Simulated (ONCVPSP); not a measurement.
Configuration tests for nickel (ONCV)

```
Element                 : Ni (Z = 28)
Generator               : ONCVPSP 4.0.1
Type                    : optimised norm-conserving Vanderbilt (ONCV)
Functional              : PBE
Relativity              : fully relativistic
Frozen core             : [Ne] 3s2
Valence charge          : 16
Reference configuration : 3p6 3d8 4s1.75 4p0.25
Partial waves           : 4s: rc 2.25 bohr, ncon 4, nbas 8, qcut 3 1/bohr, 2 projectors, debl 2.2 Ha; 3p+4p: rc 1.35 bohr, ncon 5, nbas 9, qcut 9 1/bohr, 2 projectors; 3d: rc 0.90 bohr, ncon 4, nbas 9, qcut 20.1 1/bohr, 1 projector
Local potential         : polynomial inside 0.80 bohr (lpopt 5, dvloc0 0 Ha)
Core correction         : Teter function fitted to the true core (icmod 2), fcfact 0.55
```

Open shells are filled in proportion to 2j + 1.

Energies are relative to the spin-unpolarised reference configuration 3p6 3d8 4s1.75 4p0.25; without spin polarisation the order of configurations can differ from experiment. Not all tests gave a result: 1 of 4 tests not solved or not reliable.

| valence configuration | charge | ΔE all-electron (eV) | error AE − PS (meV) |
| --- | --- | --- | --- |
| 3p6 3d8 4s2 4p0 | 0 | -1.114 | -0.3 |
| 3p6 3d8 4s1 4p0 | +1 | 8.209 | -2.7 |
| 3p6 3d7 4s2 4p1 | 0 | 9.430 | -29 |

Levels in the configuration 3p6 3d8 4s2 4p0:

| level | all-electron (eV) | pseudo (eV) |
| --- | --- | --- |
| 3p j=3/2 | -70.645 | -70.651 |
| 3p j=1/2 | -72.853 | -72.866 |
| 3d j=5/2 | -8.779 | -8.787 |
| 3d j=3/2 | -9.018 | -9.023 |
| 4s j=1/2 | -5.643 | -5.640 |

Note: ghosts flagged at negative energy: s at -135.7 eV; GHOST(+) flags only above 600 eV. A true bound ghost makes a file unfit for plane-wave use.

The ONCVPSP run behind this took 7.7 s on one thread (processor not recorded).
